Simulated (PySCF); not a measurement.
**A survey of ¹⁹F NMR shifts**

PySCF 2.14 calculation with PBE0/pcSseg-1 with gauge-including orbitals and PBE0-D3(BJ)/def2-SVP geometry; no solvent, averaged over atoms made equivalent by symmetry, fast rotation or ring inversion, non-relativistic, one conformer.

Shieldings were converted by a linear fit to measured shifts: ¹⁹F: δ = 160.80 − 0.941σ +14.7 on sp3 carbon (rms 6.9 ppm, 213 shifts, 7.8 ppm with the 5 outliers that the fit left out vs CFCl3, solution or neat liquid). Occasional misses reach two or three times the rms, and more in compound classes unlike the fitted ones.

(1) Give the ¹⁹F shifts of `F/C=C(\F)C(F)(F)F`, `FC(F)[C@@H]1C[C@@H](F)[SiH2]1`, `C=CC[SiH2]C(F)(F)F`.

(2) Order these by ¹⁹F shift, lowest first.
A. FCCc1ccccc1
B. C[Si@@H]1C[C@@H]1C(F)(F)F
C. FC(F)(F)Br

## Answers

(1) 
```json
{"compound": "[F:1]/[CH:2]=[C:3](\\[F:4])[C:5]([F:6])([F:7])[F:8]", "environment": "F6/7/8: fluorine of a CF3 group (×3)", "δ (ppm)": "-72.2"}
{"compound": "[F:1]/[CH:2]=[C:3](\\[F:4])[C:5]([F:6])([F:7])[F:8]", "environment": "F1: vinylic fluorine", "δ (ppm)": "-151.6"}
{"compound": "[F:1]/[CH:2]=[C:3](\\[F:4])[C:5]([F:6])([F:7])[F:8]", "environment": "F4: vinylic fluorine", "δ (ppm)": "-159.2"}
{"compound": "[F:1][CH:2]([F:3])[C@@H:4]1[CH2:5][C@@H:6]([F:7])[SiH2:8]1", "environment": "F1: fluorine of a CF2 group", "δ (ppm)": "-109.6"}
{"compound": "[F:1][CH:2]([F:3])[C@@H:4]1[CH2:5][C@@H:6]([F:7])[SiH2:8]1", "environment": "F3: fluorine of a CF2 group", "δ (ppm)": "-114.3"}
{"compound": "[F:1][CH:2]([F:3])[C@@H:4]1[CH2:5][C@@H:6]([F:7])[SiH2:8]1", "environment": "F7: fluorine on an sp3 carbon", "δ (ppm)": "-190.8"}
{"compound": "C=CC[SiH2]C(F)(F)F", "environment": "fluorine of a CF3 group (×3)", "δ (ppm)": "-58.5"}
```

(2) A (-203.9 ppm, fluorine on an sp3 carbon), B (-61.1 ppm, fluorine of a CF3 group), C (-11.4 ppm, fluorine of a CF3 group).

Relativistic effects, spin–orbit coupling among them, are left out; they matter for the fourth-row atoms present and their neighbours.

Time and hardware: 6 timed runs behind this (PBE0/pcSseg-1 NMR shielding; inputs of 5 to 18 atoms) took 6 to 63 s of wall time each (median 28 s), on one thread of various Arm Neoverse and Intel Xeon processors (where recorded). Some hosts were shared, so the times are rough.
